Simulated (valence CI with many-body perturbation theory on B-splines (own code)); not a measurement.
# E1 transitions of Cm64+

Level of theory: valence CI with perturbative core correlation (CI+MBPT): four valence electrons over a frozen Dirac-Fock core [Ar] 3d10, radial functions for each j: 11 s, 11 p, 10 d, 8 f, 5 g, 2 h, with the one-electron correlation potential Σ1 (screened to all orders), the two-electron term Σ2, the three-electron term Σ3, Breit, model QED; selected single and double excitations, second order for the rest, scaled by the run's own slope (own B-spline code, finite nucleus).

No measured spectrum was set against this ion. As an estimate, large intervals hold to a few tenths of a per cent, small ones and those within an open d or f shell to about a per cent. Among the levels kept, up to 560 cm⁻¹ of a level comes from second order outside the variational space, and about a tenth of that is noise between levels of different J, which matters for small intervals.

Lines 151 to 200 of 578 in falling wavelength, among levels below 1622.7 eV, chosen from the strongest by gf and those to the six lowest levels. Wavelengths and rates use the calculated energies. Electric multipoles are in the length gauge, E1 and E2 with the static RPA response of the core. Weak lines are less certain than strong ones. Lines between different terms over intervals too small for the method are left out, as are lines whose strength nearly cancels. The highest levels of a list are the least certain.

Levels are named by their leading jj configuration (3d3/2^4 stands for four electrons in 3d with j = 3/2), which in mixed levels can hold well under half, so a name can repeat and another be missing. Letters in brackets count levels of one name in rising energy.

| λ vac (Å) | Upper | Lower | A (s⁻¹) | S (a.u.) |
| --- | --- | --- | --- | --- |
| 39.60 | (4s 4p1/2 4d5/2^2) J=3 [b] | (4s 4p1/2 4p3/2 4d5/2) J=3 [d] | 2.28e+11 | 4.89e-02 |
| 39.57 | (4s^2 4d5/2^2) J=2 | (4s^2 4p3/2 4d5/2) J=1 | 7.73e+11 | 1.18e-01 |
| 39.55 | (4s 4p1/2 4d5/2^2) J=2 [b] | (4s 4p1/2 4p3/2 4d5/2) J=1 [c] | 2.63e+11 | 4.02e-02 |
| 39.55 | (4p1/2^2 4p3/2 4d5/2) J=2 | (4p1/2^2 4p3/2^2) J=2 | 3.52e+11 | 5.37e-02 |
| 39.50 | (4s 4p1/2 4d3/2 4d5/2) J=1 [b] | (4s 4p1/2 4p3/2 4d3/2) J=1 [c] | 2.77e+11 | 2.53e-02 |
| 39.50 | (4s 4p1/2 4d3/2 4d5/2) J=2 [e] | (4s 4p1/2 4p3/2 4d3/2) J=1 [d] | 1.48e+11 | 2.25e-02 |
| 39.50 | (4s^2 4d3/2 4d5/2) J=3 | (4s^2 4p3/2 4d3/2) J=3 | 2.43e+11 | 5.18e-02 |
| 39.48 | (4s 4p1/2 4d3/2 4d5/2) J=1 [c] | (4s 4p1/2 4p3/2 4d3/2) J=0 [b] | 2.28e+11 | 2.08e-02 |
| 39.48 | (4s 4p1/2 4d3/2 4d5/2) J=3 [b] | (4s 4p1/2 4p3/2 4d3/2) J=2 [b] | 2.32e+11 | 4.93e-02 |
| 39.38 | (4s 4p1/2 4p3/2 4d5/2) J=1 [a] | (4s 4p1/2 4p3/2^2) J=0 | 2.96e+11 | 2.68e-02 |
| 39.37 | (4s 4p1/2 4d5/2^2) J=1 [a] | (4s 4p1/2 4p3/2 4d5/2) J=0 | 4.08e+11 | 3.69e-02 |
| 39.33 | (4s 4p1/2^2 4d5/2) J=2 | (4s 4p1/2^2 4p3/2) J=1 | 7.27e+11 | 1.09e-01 |
| 39.31 | (4s 4p1/2 4d5/2^2) J=4 [a] | (4s 4p1/2 4p3/2 4d5/2) J=3 [b] | 5.15e+11 | 1.39e-01 |
| 39.31 | (4s 4p1/2 4d5/2^2) J=1 [a] | (4s 4p1/2 4p3/2 4d5/2) J=1 [c] | 7.03e+11 | 6.32e-02 |
| 39.30 | (4s 4p1/2 4p3/2 4d5/2) J=3 [a] | (4s 4p1/2 4p3/2^2) J=3 | 1.05e+11 | 2.20e-02 |
| 39.26 | (4s^2 4d3/2 4d5/2) J=4 | (4s^2 4p3/2 4d3/2) J=3 | 9.87e+10 | 2.65e-02 |
| 39.23 | (4s^2 4d3/2 4d5/2) J=3 | (4s^2 4p3/2 4d3/2) J=2 | 1.35e+11 | 2.83e-02 |
| 39.19 | (4s 4p1/2 4d3/2^2) J=2 [b] | (4p1/2^2 4p3/2^2) J=2 | 1.44e+11 | 2.14e-02 |
| 39.17 | (4s 4p1/2 4d3/2 4d5/2) J=3 [c] | (4s 4p1/2 4p3/2 4d3/2) J=2 [c] | 1.38e+11 | 2.87e-02 |
| 39.16 | (4s^2 4d5/2^2) J=4 | (4s^2 4p3/2 4d5/2) J=3 | 1.99e+12 | 5.31e-01 |
| 39.15 | (4s 4p1/2 4d3/2 4d5/2) J=5 | (4s 4p1/2 4p3/2 4d3/2) J=4 | 1.78e+11 | 5.80e-02 |
| 39.12 | (4s 4p1/2 4d3/2 4d5/2) J=3 [a] | (4s 4p1/2 4p3/2 4d3/2) J=3 [a] | 2.35e+11 | 4.86e-02 |
| 39.11 | (4s 4p1/2 4d5/2^2) J=3 [a] | (4s 4p1/2 4p3/2 4d5/2) J=4 [c] | 1.35e+11 | 2.80e-02 |
| 39.09 | (4s 4p1/2 4d3/2 4d5/2) J=1 [b] | (4s 4p1/2 4p3/2 4d3/2) J=1 [b] | 2.56e+11 | 2.27e-02 |
| 38.99 | (4s^2 4p3/2 4d5/2) J=2 | (4s^2 4p3/2^2) J=2 | 6.03e+11 | 8.81e-02 |
| 38.94 | (4s 4p1/2 4d3/2 4d5/2) J=1 [c] | (4s 4p1/2 4p3/2 4d3/2) J=1 [d] | 4.58e+11 | 4.00e-02 |
| 38.92 | (4s^2 4d5/2^2) J=2 | (4s^2 4p3/2 4d5/2) J=3 | 2.62e+11 | 3.81e-02 |
| 38.89 | (4s 4p1/2 4d5/2^2) J=0 | (4s 4p1/2 4p3/2 4d5/2) J=1 [b] | 1.10e+12 | 3.19e-02 |
| 38.88 | (4s 4p1/2 4d5/2^2) J=2 [a] | (4s 4p1/2 4p3/2 4d5/2) J=1 [a] | 3.08e+11 | 4.47e-02 |
| 38.86 | (4s 4p1/2 4d3/2 4d5/2) J=3 [c] | (4s 4p1/2 4p3/2 4d3/2) J=3 [b] | 1.51e+11 | 3.06e-02 |
| 38.83 | (4s 4p1/2 4d3/2 4d5/2) J=4 [a] | (4s 4p1/2 4p3/2 4d3/2) J=3 [a] | 2.41e+11 | 6.27e-02 |
| 38.77 | (4s 4p1/2 4d5/2^2) J=1 [b] | (4s 4p1/2 4p3/2 4d5/2) J=2 [c] | 1.04e+12 | 8.96e-02 |
| 38.73 | (4s 4p1/2 4d5/2^2) J=5 | (4s 4p1/2 4p3/2 4d5/2) J=4 [b] | 7.32e+11 | 2.31e-01 |
| 38.71 | (4s^2 4p1/2 4d5/2) J=2 | (4s^2 4p1/2 4p3/2) J=2 | 1.34e+11 | 1.93e-02 |
| 38.67 | (4s^2 4d3/2 4d5/2) J=2 | (4s^2 4p3/2 4d3/2) J=1 | 1.67e+11 | 2.39e-02 |
| 38.65 | (4s 4p1/2 4d3/2 4d5/2) J=2 [b] | (4s 4p1/2 4p3/2 4d3/2) J=2 [b] | 4.32e+11 | 6.16e-02 |
| 38.62 | (4s 4p1/2 4p3/2 4d5/2) J=2 [a] | (4s 4p1/2 4p3/2^2) J=2 [a] | 6.39e+11 | 9.08e-02 |
| 38.61 | (4s 4p1/2 4d3/2 4d5/2) J=3 [a] | (4s 4p1/2 4p3/2 4d3/2) J=2 [a] | 3.01e+11 | 5.99e-02 |
| 38.61 | (4s 4p1/2 4d3/2 4d5/2) J=4 [b] | (4s 4p1/2 4p3/2 4d3/2) J=4 | 1.29e+11 | 3.29e-02 |
| 38.61 | (4s 4p1/2 4d3/2 4d5/2) J=2 [c] | (4s 4p1/2 4p3/2 4d3/2) J=2 [c] | 1.90e+11 | 2.71e-02 |
| 38.59 | (4p1/2^2 4p3/2 4d5/2) J=1 | (4p1/2^2 4p3/2^2) J=0 | 8.14e+11 | 6.93e-02 |
| 38.56 | (4s 4p1/2 4p3/2 4d5/2) J=0 | (4s 4p1/2 4p3/2^2) J=1 [b] | 9.09e+11 | 2.57e-02 |
| 38.55 | (4s 4p1/2 4d5/2^2) J=4 [a] | (4s 4p1/2 4p3/2 4d5/2) J=3 [a] | 9.93e+11 | 2.53e-01 |
| 38.54 | (4s 4p1/2 4p3/2 4d5/2) J=3 [b] | (4s 4p1/2 4p3/2^2) J=3 | 5.85e+11 | 1.16e-01 |
| 38.53 | (4s 4p1/2 4d5/2^2) J=1 [b] | (4s 4p1/2 4p3/2 4d5/2) J=1 [c] | 3.92e+11 | 3.32e-02 |
| 38.52 | (4s^2 4p1/2 4d5/2) J=3 | (4s^2 4p1/2 4p3/2) J=2 | 8.57e+11 | 1.69e-01 |
| 38.49 | (4s 4p1/2 4d5/2^2) J=2 [b] | (4s 4p1/2 4p3/2 4d5/2) J=1 [b] | 3.27e+11 | 4.60e-02 |
| 38.42 | (4s 4p1/2 4d3/2 4d5/2) J=2 [c] | (4s 4p1/2 4p3/2 4d3/2) J=1 [b] | 1.84e+11 | 2.58e-02 |
| 38.41 | (4s 4p1/2 4d3/2 4d5/2) J=1 [b] | (4s 4p1/2 4p3/2 4d3/2) J=2 [b] | 2.18e+11 | 1.83e-02 |
| 38.38 | (4s 4p1/2 4p3/2 4d5/2) J=2 [c] | (4s 4p1/2 4p3/2^2) J=1 [b] | 1.58e+11 | 2.21e-02 |

Timing: the calculation behind this took 86 s of wall time on one thread of AMD EPYC 9R45 (Zen 5). The host was shared, so the time is rough.
